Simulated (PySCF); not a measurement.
Job file and geometry (Å, from PBE0-D3(BJ)/def2-SVP) of a spin–spin coupling run on SMILES B(OC)(C[AsH2])OC, C$_{3}$H$_{10}$AsBO$_{2}$, B3LYP/pcJ-1 As:pcSseg-1 indirect spin-spin coupling, non-relativistic, gas phase in PySCF; density fitting, a coarse starting grid and PySCF grid level 2 are the driver's defaults:

```
$ OMP_NUM_THREADS=1 python probes_run.py task.json out

{"job": {"kind": "j", "xc": "B3LYP", "basis": "pcJ-1"}, "charge": 0, "multiplicity": 1}
C     -1.189750     2.211182     0.843971
O     -0.080179     1.458863     0.424695
B     -0.111970     0.115955     0.226025
C      1.211996    -0.593815    -0.259787
As     2.691718     0.692692    -0.518179
O     -1.282951    -0.540413     0.461286
C     -1.465081    -1.914064     0.270087
H     -0.900705     2.825317     1.710807
H     -2.039332     1.569884     1.121743
H     -1.503838     2.889142     0.034346
H      1.034299    -1.084410    -1.232610
H      1.505580    -1.395230     0.436831
H      3.808554    -0.355236    -0.498483
H      2.885819     1.000604     0.962577
H     -1.761357    -2.132929    -0.769995
H     -2.272624    -2.258311     0.933228
H     -0.557174    -2.496130     0.498807
```

Q: Write the output of this run.

A: 
```
coarse grid: 63136 points
cycle   1  E = -2531.2741762014  dE = -1.924e-01  |g| = 1.131e+00  |ddm| = 3.293e+00
cycle   2  E = -2531.0732341647  dE =  2.009e-01  |g| = 1.469e+00  |ddm| = 1.596e+00
cycle   3  E = -2531.4213295484  dE = -3.481e-01  |g| = 2.334e-01  |ddm| = 1.154e+00
cycle   4  E = -2531.4292909558  dE = -7.961e-03  |g| = 6.601e-02  |ddm| = 1.360e-01
cycle   5  E = -2531.4297963034  dE = -5.053e-04  |g| = 2.147e-02  |ddm| = 5.758e-02
cycle   6  E = -2531.4299034123  dE = -1.071e-04  |g| = 5.224e-03  |ddm| = 2.106e-02
cycle   7  E = -2531.4299073531  dE = -3.941e-06  |g| = 1.641e-03  |ddm| = 3.867e-03
final grid: 134048 points
cycle   8  E = -2531.4299162540  dE =  7.649e-07  |g| = 2.690e-03  |ddm| = 3.769e-03
cycle   9  E = -2531.4299135886  dE =  2.665e-06  |g| = 4.749e-03  |ddm| = 4.782e-03
cycle  10  E = -2531.4299175880  dE = -3.999e-06  |g| = 2.744e-04  |ddm| = 2.906e-03
cycle  11  E = -2531.4299176058  dE = -1.776e-08  |g| = 4.323e-05  |ddm| = 2.836e-04
cycle  12  E = -2531.4299176060  dE = -2.542e-10  |g| = 1.098e-05  |ddm| = 3.630e-05
converged SCF energy = -2531.4299176060

Indirect spin-spin couplings (Hz)
  i      j    bonds     total        FC       PSO       DSO        SD
  0 C    1 O    1     17.934    19.131    -1.073    -0.124         -
  0 C    2 B    2     -1.712    -1.592    -0.062    -0.055    -0.003
  0 C    3 C    3      2.709     2.709     0.058    -0.058         -
  0 C    5 O    3     -5.198    -5.363     0.189    -0.024         -
  0 C    6 C    4      0.270     0.278     0.057    -0.065         -
  0 C    7 H    1    149.422   148.392     0.272     0.758         -
  0 C    8 H    1    147.384   146.409     0.145     0.829         -
  0 C    9 H    1    148.461   147.422     0.276     0.764         -
  0 C   10 H    4      0.340     0.337     0.282    -0.279         -
  0 C   11 H    4      0.325     0.323     0.290    -0.287         -
  0 C   12 H    5     -0.241     0.011     0.221    -0.472         -
  1 O    2 B    1    -11.669   -16.412     5.227    -0.217    -0.267
  1 O    3 C    2    -16.484   -16.761     0.323    -0.046         -
  1 O    6 C    3     -0.256    -0.341     0.039     0.046         -
  1 O    7 H    2     -8.409    -7.751    -0.718     0.060         -
  1 O    8 H    2     -1.259    -0.556    -0.805     0.102         -
  1 O    9 H    2     -6.579    -5.896    -0.751     0.068         -
  1 O   10 H    3     -2.538    -2.561    -0.052     0.075         -
  1 O   11 H    3     -2.705    -2.727    -0.065     0.087         -
  1 O   12 H    4     -3.172    -3.445    -0.076     0.349         -
  1 O   13 H    4     -0.513    -0.473     0.164    -0.204         -
  1 O   14 H    4     -0.217    -0.243    -0.105     0.131         -
  2 B    3 C    1     76.408    77.006    -1.465     0.457     0.410
  2 B    5 O    1    -13.894   -18.810     5.290    -0.207    -0.167
  2 B    6 C    2      1.572     1.701    -0.088    -0.047     0.006
  2 B    7 H    3      3.374     3.344     0.515    -0.489     0.005
  2 B    8 H    3      4.094     4.319    -0.357     0.167    -0.035
  2 B    9 H    3      1.878     1.877     0.392    -0.392     0.000
  2 B   10 H    2     -6.330    -6.628    -0.237     0.403     0.131
  2 B   11 H    2     -5.405    -5.684    -0.210     0.369     0.120
  2 B   12 H    3      6.347     6.754     0.195    -0.611     0.009
  2 B   13 H    3      0.885     0.882    -0.220     0.234    -0.011
  2 B   14 H    3      0.080     0.156     0.085    -0.160    -0.002
  2 B   15 H    3      6.911     6.852     0.624    -0.588     0.023
  2 B   16 H    3      2.866     3.012    -0.357     0.220    -0.008
  3 C    5 O    2      0.029    -0.462     0.514    -0.023         -
  3 C    6 C    3      2.405     2.383    -0.031     0.052         -
  3 C    7 H    4     -0.413    -0.440     0.233    -0.207         -
  3 C    9 H    4     -0.454    -0.482     0.219    -0.191         -
  3 C   10 H    1    127.050   124.288     1.523     1.239         -
  3 C   11 H    1    130.971   128.333     1.412     1.226         -
  3 C   12 H    2     -1.275    -1.237     0.086    -0.123         -
  3 C   13 H    2     -1.202    -1.242     0.139    -0.099         -
  3 C   16 H    4      0.426     0.177    -0.227     0.475         -
  5 O    6 C    1     16.015    17.192    -1.061    -0.116         -
  5 O    8 H    4      0.552     0.528     0.353    -0.330         -
  5 O    9 H    4      0.231     0.161     0.010     0.061         -
  5 O   10 H    3     -0.282    -0.295     0.033    -0.021         -
  5 O   11 H    3     -0.226    -0.286     0.081    -0.021         -
  5 O   14 H    2     -4.065    -3.387    -0.788     0.111         -
  5 O   15 H    2    -10.544    -9.934    -0.693     0.083         -
  5 O   16 H    2     -1.331    -0.647    -0.811     0.127         -
  6 C   10 H    4      0.232     0.160    -0.139     0.211         -
  6 C   11 H    4      0.592     0.527    -0.134     0.199         -
  6 C   14 H    1    147.191   146.157     0.277     0.757         -
  6 C   15 H    1    151.417   150.440     0.250     0.727         -
  6 C   16 H    1    143.516   142.469     0.246     0.801         -
  7 H    8 H    2    -11.138   -11.224     2.378    -2.293         -
  7 H    9 H    2    -12.661   -12.755     2.464    -2.369         -
  7 H   10 H    5      0.160     0.235     1.185    -1.261         -
  7 H   11 H    5      0.671     0.705     0.791    -0.825         -
  7 H   12 H    6     -0.860    -0.014     0.634    -1.479         -
  7 H   13 H    6      0.418     0.015    -0.169     0.572         -
  8 H    9 H    2    -11.530   -11.623     2.337    -2.244         -
  8 H   12 H    6     -0.412     0.288     0.811    -1.512         -
  8 H   13 H    6      0.167     0.046     0.641    -0.519         -
  9 H   10 H    5      0.843     0.851     0.668    -0.676         -
  9 H   11 H    5      0.298     0.366     1.188    -1.256         -
  9 H   12 H    6     -0.930    -0.008     0.741    -1.664         -
 10 H   11 H    2    -17.114   -18.320     2.134    -0.928         -
 10 H   12 H    3      0.640     0.776     0.170    -0.305         -
 10 H   13 H    3     14.261    15.989     1.626    -3.354         -
 10 H   14 H    5      0.308     0.020    -0.962     1.251         -
 10 H   16 H    5      0.767     0.422    -1.071     1.416         -
 11 H   12 H    3      8.225     7.629    -0.551     1.148         -
 11 H   13 H    3      4.911     4.590    -0.309     0.630         -
 11 H   14 H    5      0.196     0.060     0.372    -0.236         -
 11 H   15 H    5      0.334     0.222     0.658    -0.546         -
 12 H   13 H    2    -10.811   -10.190     0.438    -1.059         -
 12 H   14 H    6     -0.255    -0.021     0.391    -0.626         -
 12 H   15 H    6     -0.218    -0.004     0.615    -0.829         -
 13 H   14 H    6     -0.261     0.004     0.661    -0.927         -
 14 H   15 H    2    -12.468   -12.504     2.451    -2.414         -
 14 H   16 H    2    -11.329   -11.417     2.307    -2.219         -
 15 H   16 H    2    -12.040   -12.080     2.371    -2.331         -
```

Size and cost of the density-fitted run: 303 basis functions, 100 s wall time on 1 thread of an Arm Neoverse V1, shared host; peak memory 1.3 GiB.
